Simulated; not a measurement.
Values are calculated unless marked as measured or tabulated.
Species: the californium ion Cf+. Configuration: [Rn] 5f10 7s1. Code: a radial shooting solver on a logarithmic mesh with Libxc functionals. Model: scalar-relativistic Kohn-Sham, exchange-only PBE, spin-polarised, spherical densities, point nucleus; open shells are filled with parallel spins first (spin-orbit coupling, left out, can overturn this in heavy ions).

Normalised radial functions P(r) = r R(r), r in bohr:

```
   r/bohr * 5f up (the largest magnitude, 0.987, reaches the edge; | marks zero)
 0.001141                             *
 0.001338                             *
 0.001558                             *
 0.001828                             *
 0.002146                             *
 0.002518                             *
 0.002955                             *
 0.003468                             *
 0.004069                             *
 0.004775                             *
 0.005604                             *
 0.006576                             *
 0.007717                             *
 0.009056                             *
  0.01054                             *
  0.01237                             *
  0.01452                             *
  0.01704                             *
  0.01999                             *
  0.02346                             *
  0.02754                             *
  0.03231                             *
  0.03792                             *
   0.0445                             |*
  0.05222                             |*
  0.06128                             | *
  0.07191                             |  *
  0.08372                             |   *
  0.09825                             |     *
   0.1153                             |       *
   0.1353                             |         *
   0.1588                             |           *
   0.1863                             |             *
   0.2187                             |             *
   0.2566                             |            *
   0.3011                             |        *
   0.3534                             |   *
   0.4147                          *  |
   0.4866                  *          |
   0.5711           *                 |
   0.6648      *                      |
   0.7801  *                          |
   0.9155  *                          |
    1.074    *                        |
    1.261       *                     |
     1.48           *                 |
    1.736               *             |
    2.038                  *          |
    2.391                     *       |
    2.806                        *    |
    3.293                          *  |
    3.864                           * |
    4.498                            *|
    5.279                            *|
    6.195                             *
     7.27                             *
    8.531                             *
    10.01                             *
    11.75                             *
```

5f up: eigenvalue -10.596 eV, 1 radial node at r = 0.385 bohr, <r> = 1.19 bohr, 90 % of the charge inside 1.93 bohr.

The run behind this took 0.37 s of wall time on one thread (processor not recorded).
